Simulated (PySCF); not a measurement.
Calculation: TPSSh-D3(BJ)/def2-TZVP // TPSS-D3(BJ)/def2-SVP (PySCF). All species are isolated molecules in the gas phase. One relaxed conformer stands for a flexible species; it need not be the lowest. 

Reference species: [Cd(OH)(OCH3)] (neutral, multiplicity 1).

The coordination number comes out as 2 and the HOMO is -6.43 eV. The HOMO–LUMO gap comes out as 4.53 eV.

Changed species: [Cd(OH)(CH3)] (Y = CH3; the reference has Y = OCH3).

Question: What does the change do to the coordination number, HOMO and HOMO–LUMO gap?

Answer: the coordination number hardly moves; the HOMO drops by 0.24 eV, to -6.67 eV; the HOMO–LUMO gap increases by 1.20 eV, to 5.73 eV.
